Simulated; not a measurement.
Computed with an electronic-structure code on PBE0-D4/def2-TZVP structures; ΔE is electronic, products minus reactants. CBS: MP2 limit from def2 TZ/QZ plus the TZ coupled-cluster correction, frozen cores. For Ga outer-core shells are correlated without core-valence functions, which leaves a few kJ/mol of doubt a bond. Scalar relativity is left out up to krypton. One conformer a species, not always the lowest.

`O[SiH2][GaH][SiH3]` + `SC1=NC1` → `O[SiH2]C1=NC1` + `[SiH3][GaH][SH]`  (formal exchange of groups at the Si–Ga bond)

```json
{"species": "`O[SiH2][GaH][SiH3]`", "CCSD(T)/CBS(def2) energy (Eh)": "-2581.50532"}
{"species": "`SC1=NC1`", "CCSD(T)/CBS(def2) energy (Eh)": "-530.30098"}
{"species": "`O[SiH2]C1=NC1`", "CCSD(T)/CBS(def2) energy (Eh)": "-498.03651"}
{"species": "`[SiH3][GaH][SH]`", "CCSD(T)/CBS(def2) energy (Eh)": "-2613.82650"}
```

Question: Work out ΔE.

Answer: ΔE = (-498.03651) + (-2613.82650) − (-2581.50532) − (-530.30098) = -0.05671 Eh = -35.6 kcal/mol.

Largest T1 diagnostic among the species: 0.014.

From PBE to PBE0 (25 % exact exchange), in def2-TZVPP and without D4, ΔE moves by −2.3 kcal/mol. In def2-TZVPP, CCSD(T) changes the Hartree–Fock value by +3.7 kcal/mol (the triples alone add +0.5 kcal/mol) and MP2 changes it by +2.6 kcal/mol.

Wall times of runs on species here (7 to 11 atoms): PBE0-D4/def2-TZVPP single point (4 runs), 2 to 7 s each on 2 to 4 threads; PBE0-D4/def2-TZVP vibrational analysis (2 runs), 66 s to 2.4 min each on 2 threads. They ran on various AMD EPYC, Arm Neoverse and Intel Xeon processors. The hosts were shared, so the times are rough. The program was a development build.
